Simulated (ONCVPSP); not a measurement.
## Building the ONCV potential for calcium (Ca) (PBEsol, scalar-relativistic).

calcium, optimised norm-conserving Vanderbilt (ONCV), made with ONCVPSP 4.0.1 (PBEsol, scalar-relativistic). Core [Ne], reference 3s2 3p6 4s1 4p1. Waves: 3s+4s: rc 2.05 bohr, ncon 4, nbas 7, qcut 6.7 1/bohr, 2 projectors; 3p+4p: rc 1.90 bohr, ncon 4, nbas 7, qcut 8.8 1/bohr, 2 projectors; d scattering state at 0.26 Ha: rc 2.05 bohr, ncon 4, nbas 7, qcut 4.2 1/bohr, 2 projectors, debl 3.9 Ha. Local part: polynomial inside 1.60 bohr (lpopt 3, dvloc0 0 Ha). Core correction: Teter function, fcfact 5, rcfact 1.4.

In the d channel the program set the typed energies aside and used -0.112, 3.788 Ha.

Results:

```
Cutoffs needed             : 16 Ha and 20 Ha (the cutoffs (Ha) at which the residual kinetic energy of the hardest occupied pseudo-wave falls to 1 and 0.1 mHa per electron) The cutoffs count occupied waves only; projector 2 of the d channel, the hardest unoccupied one, needs 55 Ha at the loose tolerance.
Ghost test                 : no bound ghost flagged; GHOST(+) flagged for s at 358.9 eV
Largest excitation error   : -1.3 meV (all-electron minus pseudo) for 3s2 3p6 4s0 4p0, out of 4 test configurations
rms error of d²Exc/dni dnj : 1.74 mHa without and 1.06 mHa with the model core
```

Generation and tests took about 3.8 s on one core of a shared server CPU.
